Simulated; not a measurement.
The numbers below are computed, except where a source is named.
The actinium anion Ac- inside a hard spherical wall (all orbitals vanish at R), configuration held at [Rn] 6d2 7s2 and not refilled when levels cross. Code: a radial shooting solver on a logarithmic mesh with Libxc functionals. Model: scalar-relativistic Kohn-Sham, PBE, spin-unpolarised, spherical densities, finite nucleus; Fermi nuclear charge, rms radius 5.6697 fm. Eigenvalues in eV, with the zero of energy where the potential of the charges vanishes at infinity; a dash marks a level that is unbound or too diffuse for the functional's potential to be trusted. A positive occupied level is held by the wall or, in an anion where self-interaction has pushed it up, behind a barrier. The pressure on the wall is -dE/dV.

R (bohr) = 20: E (hartree) -25691.4750; kinetic (hartree) 29790.487; e(6s) -36.026; e(6p) -15.671; e(7s) -0.169; e(7p, empty) 1.642; e(6d) 1.699; e(7d, empty) 2.416; pressure (GPa) 0.00221
R (bohr) = 15: E (hartree) -25691.4720; kinetic (hartree) 29790.487; e(6s) -35.642; e(6p) -15.294; e(7s) 0.094; e(7p, empty) 2.038; e(6d) 2.012; e(7d, empty) 3.635; pressure (GPa) 0.0115
R (bohr) = 10: E (hartree) -25691.4494; kinetic (hartree) 29790.577; e(6s) -34.441; e(6p) -14.125; e(7s) 0.910; e(7p, empty) 3.364; e(6d) 2.988; e(7d, empty) 7.145; pressure (GPa) 0.320
R (bohr) = 6: E (hartree) -25691.1448; kinetic (hartree) 29791.694; e(6s) -29.356; e(6p) -9.357; e(7s) 6.050; e(7p, empty) 11.395; e(6d) 7.675; e(7d, empty) 22.156; pressure (GPa) 16.5
R (bohr) = 5: E (hartree) -25690.7159; kinetic (hartree) 29793.252; e(6s) -25.914; e(6p) -6.231; e(7s) 11.463; e(7p, empty) 19.525; e(6d) 11.544; e(7d, empty) 34.803; pressure (GPa) 64.5
R (bohr) = 3: E (hartree) -25683.6746; kinetic (hartree) 29818.740; e(6s) -2.668; e(6p) 18.688; e(7s) 72.796; e(7p, empty) 97.889; e(6d) 47.122; e(7d, empty) 135.53; pressure (GPa) 3020
R (bohr) = 2.5: E (hartree) -25674.0930; kinetic (hartree) 29850.654; e(6s) 17.632; e(6p) 44.016; e(7s) 136.67; e(7p, empty) 172.58; e(6d) 83.164; e(7d, empty) 222.99; pressure (GPa) 11200
R (bohr) = 2: E (hartree) -25646.7532; kinetic (hartree) 29937.540; e(6s) 69.001; e(6p) 109.04; e(7s) 285.11; e(7p, empty) 339.69; e(6d) 169.10; e(7d, empty) 409.25; pressure (GPa) 54400

Cost: 8 timed runs behind this took 0.15 to 0.19 s of wall time each (median 0.16 s), on one thread (processor not recorded).
